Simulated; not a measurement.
Reactions of `C=N[SiH2][SiH2]O`.

Computed with an electronic-structure code on PBE0-D4/def2-TZVP structures; ΔE is electronic, products minus reactants. CCSD(T)/CBS is the MP2 limit (def2-TZVPP, def2-QZVPP) plus CCSD(T) − MP2 in def2-TZVPP, frozen cores. This one scheme is used for every species. DFT in def2-TZVPP. def2 core potentials past Kr. For Br, Se, Te outer-core shells are correlated without core-valence functions, which leaves a few kJ/mol of doubt a bond. Scalar relativity is left out up to krypton. Each species was taken in one conformer, which may not be the lowest.

```
                                                  reaction  ωB97X-V (kJ/mol)  r2SCAN-D4 (kJ/mol)  B2PLYP (kJ/mol)  PBE0-D4 (kJ/mol)
        `C=N[SiH2][SiH2]O` + HBr → `C=N[SiH2]Br` + silanol              -100                 -97             -106               -92
`C=N[SiH2][SiH2]O` + ethylene → `C=C[SiH2][SiH2]O` + `C=N`                34                  36               37                32
 `C=N[SiH2][SiH2]O` + `O=CO` → `O=CO[SiH2][SiH2]O` + `C=N`               -57                 -54              -54               -50
  `C=N[SiH2][SiH2]O` + H₂Se → `O[SiH2][SiH2][SeH]` + `C=N`               -31                 -33              -29               -38
         `C=N[SiH2][SiH2]O` + BH₃ → `B[SiH2]N=C` + silanol                13                  14               10                16
    `C=N[SiH2][SiH2]O` + H₂Te → `C=N[SiH2][TeH]` + silanol               -71                 -73              -78               -71
```

Q: Give the CCSD(T)/CBS values in the same order. (An estimate is asked.)

A: Computed: -105, 33, -58, -36, 12, -81 kJ/mol.

Largest T1 diagnostic: 0.016, for `O=CO`.

Wall times of runs on species here (2 to 13 atoms): PBE0-D4/def2-TZVPP single point (15 runs), 0.25 to 4.4 s each on 2 to 4 threads, plus one NVIDIA H100 GPU for one of the runs; MP2/def2-QZVPP single point (8 runs), 3.3 to 27 s each on 2 to 4 threads, plus one NVIDIA H100 GPU for one of the runs. They ran on various AMD EPYC, Arm Neoverse and Intel Xeon processors (where recorded). Some hosts and some GPUs were shared, so the times are rough. The program was a development build.
